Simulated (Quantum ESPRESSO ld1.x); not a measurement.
Values are calculated unless marked as measured or tabulated.
Po40+, configuration [Kr] 4d7 5s1 (not the ground configuration).

Level of theory: scalar-relativistic Kohn-Sham, LDA (Slater exchange, Perdew-Wang correlation), spin-polarised, spherical densities, point nucleus; open shells are filled with parallel spins first (ld1.x of Quantum ESPRESSO 7.5).

Energy parts (eV):
part                      energy
total                  -576497.1
kinetic                 660288.0
electron-nucleus      -1362699.8
Hartree                 134559.5
exchange-correlation     -8644.8

Orbitals (lengths in bohr, moments of r in powers of bohr; r(max) is where P^2 peaks; r(90%) holds 90 % of the orbital's charge):
| orbital | occ. | eigenvalue (eV) | r(max) | r(90%) | <1/r> |
|---|---|---|---|---|---|
| 1s up | 1 | -94990.9 | 0.009478 | 0.0285 | 105.3 |
| 1s down | 1 | -94990.2 | 0.009478 | 0.0285 | 105.3 |
| 2s up | 1 | -18606.9 | 0.05527 | 0.102 | 24.74 |
| 2s down | 1 | -18602.8 | 0.05526 | 0.102 | 24.74 |
| 2p up | 3 | -16134.5 | 0.04624 | 0.0975 | 21.53 |
| 2p down | 3 | -16131.0 | 0.04624 | 0.0975 | 21.53 |
| 3s up | 1 | -5835.85 | 0.1555 | 0.246 | 9.232 |
| 3s down | 1 | -5832.98 | 0.1555 | 0.246 | 9.234 |
| 3p up | 3 | -5130.02 | 0.1560 | 0.253 | 8.313 |
| 3p down | 3 | -5126.98 | 0.1560 | 0.253 | 8.315 |
| 3d up | 5 | -4443.62 | 0.1269 | 0.237 | 7.782 |
| 3d down | 5 | -4439.90 | 0.1269 | 0.237 | 7.782 |
| 4s up | 1 | -2519.34 | 0.3356 | 0.488 | 4.332 |
| 4s down | 1 | -2510.59 | 0.3355 | 0.488 | 4.332 |
| 4p up | 3 | -2265.16 | 0.3499 | 0.513 | 3.965 |
| 4p down | 3 | -2256.45 | 0.3499 | 0.513 | 3.964 |
| 4d up | 5 | -1996.47 | 0.3454 | 0.524 | 3.692 |
| 4d down | 2 | -1987.65 | 0.3454 | 0.524 | 3.692 |
| 4f up | 0 | -1734.17 | 0.2879 | 0.497 | 3.444 |
| 4f down | 0 | -1726.36 | 0.2872 | 0.497 | 3.448 |
| 5s up | 1 | -1384.59 | 0.6169 | 0.839 | 2.418 |
| 5s down | 0 | -1376.31 | 0.6169 | 0.840 | 2.416 |
| 5p up | 0 | -1273.68 | 0.6488 | 0.883 | 2.251 |
| 5p down | 0 | -1265.56 | 0.6490 | 0.885 | 2.248 |
| 6s up | 0 | -877.279 | 0.9964 | 1.29 | 1.553 |
| 6s down | 0 | -873.112 | 0.9994 | 1.29 | 1.545 |

The highest occupied level is 5s up at -1384.6 eV. The configuration is held as typed, so some empty levels lie below it. Summed over all electrons, <r^2> = 3.160 bohr^2, which gives a Langevin (diamagnetic) susceptibility term of -2.5 x 10^-6 cm^3/mol.

Cost: the run behind this needed 0.83 s of wall time on one thread (processor not recorded).
